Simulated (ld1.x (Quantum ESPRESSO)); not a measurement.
## germanium: TM pseudisation with Wu–Cohen, non-relativistic reference atom.

```
Element                 : germanium
Generator               : ld1.x (Quantum ESPRESSO) 7.5
Type                    : norm-conserving Troullier–Martins (Kleinman–Bylander form)
Functional              : Wu–Cohen
Relativity              : non-relativistic
Frozen core             : [Ne]
Valence charge          : 22
Reference configuration : 3s2 3p6 3d10 4s1.5 4p2.5
Partial waves           : 3p (bound): rc 1.05 bohr; 3d (bound): rc 0.60 bohr; 3s (bound): rc 0.85 bohr
Local potential         : the s channel
Core correction         : a·sin(br)/r model core inside 0.50 bohr
```

Occupied shells without a wave of their own: 4p, 4s. They enter only through the test configuration that unscreens the potential, and ld1.x also counts them in the model core charge.

All-electron outer shells of the reference configuration (Wu–Cohen, non-relativistic, ld1.x):

```json
{"shell": "2p", "level (eV)": "-1191.23", "outermost node (bohr)": "–", "outermost maximum (bohr)": "0.14"}
{"shell": "3s", "level (eV)": "-163.52", "outermost node (bohr)": "0.26", "outermost maximum (bohr)": "0.55"}
{"shell": "3p", "level (eV)": "-115.10", "outermost node (bohr)": "0.23", "outermost maximum (bohr)": "0.55"}
{"shell": "3d", "level (eV)": "-30.98", "outermost node (bohr)": "–", "outermost maximum (bohr)": "0.50"}
{"shell": "4s", "level (eV)": "-11.90", "outermost node (bohr)": "0.78", "outermost maximum (bohr)": "1.77"}
{"shell": "4p", "level (eV)": "-4.27", "outermost node (bohr)": "0.83", "outermost maximum (bohr)": "2.19"}
```

Problem. Does the generator finish with these settings?

Solution. No. ld1.x (Quantum ESPRESSO) 7.5 stopped with "run_pseudo: Errors in PS-KS equation": the pseudo-atom solver did not find the valence states with the expected number of nodes, which is the usual sign of a ghost state.

Time and hardware: the run behind this lasted 0.31 s of wall time on one thread (processor not recorded).
